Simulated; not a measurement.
Reaction (formal exchange of groups at a Zn–C bond): `NC[CH2][ZnH]` + `CCCC=O` → `O=C[CH2][ZnH]` + `CCCCN`

Isolated molecules relaxed with PBE0-D4/def2-TZVP; ΔE leaves out vibrations. CBS: MP2 limit from def2 TZ/QZ plus the TZ coupled-cluster correction, frozen cores. DFT in def2-TZVPP. B3LYP here is the variant with VWN-RPA as its local correlation; programs differ in this. Scalar relativity is left out up to krypton. Each species was taken in one conformer, which may not be the lowest. Close contacts that the SMILES don't draw, and that count in the energies: Zn···N 2.48 Å in `NC[CH2][ZnH]`.

```
             level  ΔE (kJ/mol)  difference from CCSD(T)/CBS
           PBE0-D4        -12.3                         -2.5
           ωB97X-V         -9.1                          0.7
               PBE        -13.4                         -3.6
              PBE0        -12.7                         -2.9
             B3LYP        -16.1                         -6.3
     HF/def2-TZVPP        -15.7                         -5.9
    MP2/def2-TZVPP        -11.2                         -1.4
SCS-MP2/def2-TZVPP        -10.7                         -0.9
CCSD(T)/def2-TZVPP         -8.7                          1.1
     HF/def2-QZVPP        -16.8                         -7.0
       CCSD(T)/CBS         -9.8                            0
```

Largest T1 diagnostic among the species: 0.016.

In def2-TZVPP, CCSD(T) changes the Hartree–Fock value by +7.0 kJ/mol (the triples alone add +0.8 kJ/mol) and MP2 changes it by +4.5 kJ/mol.

CCSD(T)/CBS has its own doubt, a few kJ/mol, so smaller differences from it don't rank the levels.

Wall times of runs on species here (8 to 16 atoms): PBE0-D4/def2-TZVPP single point (4 runs), 1.2 to 4.4 s each; wB97X-V/def2-TZVPP single point (4 runs), 2.6 to 9.5 s each; PBE0-D4/def2-TZVP relaxation (4 runs), 11 to 35 s each; MP2/def2-QZVPP single point (2 runs), 20 to 24 s each; CCSD(T)/def2-TZVPP single point (2 runs), 97 s to 2.9 min each; PBE0-D4/def2-TZVP vibrational analysis, 2.6 min. They ran on 4 threads of various AMD EPYC and Intel Xeon processors. The hosts were shared with other jobs. The program was a development build.
